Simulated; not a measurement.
Problem. Pu1.75+, configuration [Rn] 5f(up 3, down 3) 7s(up 0.25, down 0) (fractional occupations, a model configuration). Method: scalar-relativistic Kohn-Sham, PBEsol, spin-polarised, spherical densities, point nucleus; computed with a radial shooting solver on a logarithmic mesh with Libxc functionals. Some entries of the table are withheld. Estimate them.

| orbital | occ. | eigenvalue (hartree) | <1/r> (bohr^-1) |
|---|---|---|---|
| 1s up | 1 | -4497.482 | 128.0 |
| 1s down | 1 | -4497.482 | 128.0 |
| 2s up | 1 | -848.1606 | 30.16 |
| 2s down | 1 | -848.1605 | 30.16 |
| 2p up | 3 | -698.7069 | 24.82 |
| 2p down | 3 | -698.7068 | 24.82 |
| 3s up | 1 | -215.8874 | 11.09 |
| 3s down | 1 | -215.8874 | 11.09 |
| 3p up | 3 | -174.6516 | 9.596 |
| 3p down | 3 | -174.6516 | 9.596 |
| 3d up | 5 | -140.2149 | 8.881 |
| 3d down | 5 | -140.2149 | 8.881 |
| 4s up | 1 | -55.95405 | 4.845 |
| 4s down | 1 | -55.95401 | 4.845 |
| 4p up | 3 | -42.50591 | 4.232 |
| 4p down | 3 | -42.50586 | 4.232 |
| 4d up | 5 | -29.43374 | 3.823 |
| 4d down | 5 | -29.43368 | 3.823 |
| 4f up | 7 | -15.72228 | 3.483 |
| 4f down | 7 | -15.72224 | 3.483 |
| 5s down | 1 | -12.81315 | 2.202 |
| 5s up | 1 | -12.81315 | 2.202 |
| 5p down | 3 | -8.60857 | 1.891 |
| 5p up | 3 | -8.60857 | 1.891 |
| 5d up | 5 | -4.31023 | 1.572 |
| 5d down | 5 | -4.31019 | 1.572 |
| 6s up | 1 | -2.22739 | 0.9315 |
| 6s down | 1 | -2.22692 | 0.9317 |
| 6p up | 3 | -1.24736 | 0.7293 |
| 6p down | 3 | -1.24559 | 0.7305 |
| 5f up | 3 | -0.49223 | (1) |
| 5f down | 3 | -0.49115 | (2) |
| 7s up | 0.25 | -0.48337 | (3) |
| 7s down | 0 | -0.47362 | (4) |

Solution. 
(1) 5f up <1/r> (bohr^-1): 0.9741
(2) 5f down <1/r> (bohr^-1): 0.9764
(3) 7s up <1/r> (bohr^-1): 0.3537
(4) 7s down <1/r> (bohr^-1): 0.3553

Timing: the calculation behind this took 0.41 s (wall time) on one thread (processor not recorded).
